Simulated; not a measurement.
The gradient vanishes at this geometry of CH5GaN, reached from a start meant as Ga(Me)(NH2) (point group Cs).

```xyz
8

Ga    -0.2875     1.2100    -0.7199
C      0.2748    -0.0624     0.8221
H     -1.5674     1.9547    -0.1623
H     -0.5610    -0.0453    -1.7019
H      1.0129     2.0611    -1.0167
N      0.3547    -1.3405     0.9074
H      0.1159    -1.9524     0.1100
H      0.6575    -1.8253     1.7614
```
Charge 0, spin multiplicity 2.

Problem. Is this stationary point a minimum or a saddle point for PBE/def2-TZVP, unrestricted as run? Give the evidence from the Hessian.

Solution. Minimum. Harmonic wavenumbers (cm⁻¹): 81, 144, 330, 333, 448, 519, 667, 680, 716, 746, 1038, 1475, 1583, 1731, 1873, 1882, 3232, 3341. Another start of this set ends 73.1 kcal/mol lower at this level (the intended structure, SMILES [CH3][Ga][NH2]; C1). At this point <S²> = 0.76.
